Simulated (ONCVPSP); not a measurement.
# PBE ONCV dataset for K, scalar-relativistic all-electron reference.

ONCVPSP 4.0.1 input, shortened (lines: element, Z, core and valence counts, functional; n l f; lmax; l rc ep ncon nbas qcut; lloc lpopt rc5 dvloc0; l nproj debl; icmod fcfact rcfact), PBE, scalar-relativistic:

```
  K 19.00    5    2        4      upf
    1    0    2.00
    2    0    2.00
    2    1    6.00
    3    0    2.00
    3    1    6.00
    3    2    0.50
    4    0    0.50
    2
    0    4.00    0.00    3    8    1.80
    1    3.40    0.42    4    9    2.80
    2    4.00    0.00    3    6    2.30
    4    5    2.90    6.00
    0    1    3.50
    1    2    1.50
    2    2    0.60
    3    4.25    1.05
```

All-electron outer shells of the reference configuration (PBE, scalar-relativistic, ld1.x):

```tsv
shell	level (eV)	outermost node (bohr)	outermost maximum (bohr)
3p	-19.82	0.45	1.15
4s	-2.87	1.58	3.93
3d	-0.38	–	7.81
```

Calculated quality:

* Cutoffs needed: 2.7 Ha and 8.0 Ha (the cutoffs (Ha) at which the residual kinetic energy of the hardest occupied pseudo-wave falls to 1 and 0.1 mHa per electron) The cutoffs count occupied waves only; projector 2 of the d channel, the hardest unoccupied one, needs 12 Ha at the loose tolerance.
* Ghost test: no bound ghost flagged but for a GHOST(-) flag that falls on a real empty level of the atom; no localised positive-energy state flagged
* Configuration tests: 2 of 4 tests not solved or not reliable
* rms error of d²Exc/dni dnj: 10.74 mHa without and 9.80 mHa with the model core

Generation and tests took about 4.3 s on one core of a shared server CPU.
